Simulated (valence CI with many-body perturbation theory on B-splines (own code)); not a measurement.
Energy levels of Hs⁴⁵⁺

Level of theory: relativistic CI+MBPT: three valence electrons over a frozen Dirac-Fock core [Kr] 4d10 4f14, a basis of 9 s, 9 p, 8 d, 6 f, 3 g, 1 h functions for each j, with the one-electron correlation potential Σ1 (screened to all orders), the two-electron term Σ2, the three-electron term Σ3, Breit, model QED; selected single and double excitations, second order for the rest, scaled by the run's own slope (own B-spline code, finite nucleus).

No measured spectrum was set against this ion. As an estimate, large intervals hold to a few tenths of a per cent, small ones and those within an open d or f shell to about a per cent. The list stops below the first excitations out of the core. The start configuration was taken from a lighter ion of the sequence.

Levels 1 to 7 of 7, with energies above the lowest level, (5s^2 5p1/2) J=1/2. "Leading %" is the weight of the configuration and term that name the level; weights of strongly mixed levels are sums over their largest components and can fall short, so below about 35 % the name and the second component can differ from the true leading terms, or belong to a minority configuration. In the jj column 3d3/2^4 stands for four electrons in 3d with j = 3/2. Lifetimes count E1, E2, E3, M1 and M2 decay at the calculated energies, and are blank where another channel may lead or the interval is too uncertain; long ones can be off by a factor of two.

```tsv
No.	Configuration	Term	J	E (cm⁻¹)	Leading %	Leading jj	Lifetime
1	5s2 5p	2P°	1/2	0	100	5s^2 5p1/2 (100 %)	
2	5s 5p2	4P	1/2	836670	49	5s 5p1/2^2 (100 %)	16.9 ps
3	5s2 5p	2P°	3/2	1724700	100	5s^2 5p3/2 (100 %)	5.73 ns
4	5s 5p2	4P	3/2	2467200	88	5s 5p1/2 5p3/2 (100 %)	26.2 ps
5	5s 5p2	2D	5/2	2526300	63	5s 5p1/2 5p3/2 (99 %)	38.6 ps
6	5s 5p2	2D	3/2	2597600	59	5s 5p1/2 5p3/2 (98 %)	481 fs
7	5s 5p2	2P	1/2	2602900	68	5s 5p1/2 5p3/2 (99 %)	323 fs
```

The ionisation energy to 5s2 1S_0 of the next ion comes out as 2017.3 eV. All 7 levels together are meant to be complete up to 2804500 cm⁻¹.

The run behind this took 88 s of wall time on one thread of Arm Neoverse V1. The host was shared, so the time is rough.
